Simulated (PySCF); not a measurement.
## Calculated NMR data

- GIAO PBE0/pcSseg-1 shieldings
- structure optimised with GFN2-xTB
- code: PySCF 2.14
- one conformer, no solvent, fast rotation and ring inversion assumed for equivalent nuclei, non-relativistic

δ = σ(ref) − σ, references computed at the same level: 1H and 13C vs TMS. Where no couplings were computed, multiplicities follow the n + 1 count of equivalent neighbours, and m marks all less simple cases (inequivalent or close neighbours, rings, F or P nearby). Shifts are as computed. Against solution values, carbons near 30 ppm lie about +3 ppm off and those near 130 ppm about +5 ppm; carbons on Cl a further +6 ppm. Of 1309 compounds with measured shifts, 239 miss one by over three times the rms of a fit or turn the order of signals round; such compounds aren't used in these exercises. Carbons bonded to Cl come out too deshielded.

**1.** `N#C[C@]1(C[SiH3])[C@@H]2C[C@H]12`, C6H9NSi. 1H NMR (500 MHz, computed): δ 3.99 (t, 3H), 2.14 (m, 2H), 1.30 (m, 1H), 1.19 (m, 1H), 1.02 (q, 2H). 13C{1H} NMR (computed): δ 125.5, 37.0, 26.0, 16.1, 13.7.

**2.** `CC#C/C([SiH3])=C(\C)C(Cl)Cl`, C7H10Cl2Si. 1H NMR (500 MHz, computed): δ 6.29 (s, 1H), 4.38 (s, 3H), 2.52 (s, 3H), 2.33 (s, 3H). 13C{1H} NMR (computed): δ 166.2 (C), 118.9 (C), 110.7 (C), 89.5 (CH), 87.6 (C), 18.8 (CH3), 6.4 (CH3).

Time and hardware: of two timed runs behind this (PBE0/pcSseg-1 NMR shielding; inputs of 17 to 20 atoms), the shorter took 22 s of wall time and the longer 2.2 min, on one thread of Arm Neoverse N1 or Intel Xeon 6975P-C. The hosts were shared with other jobs, which can slow a run.
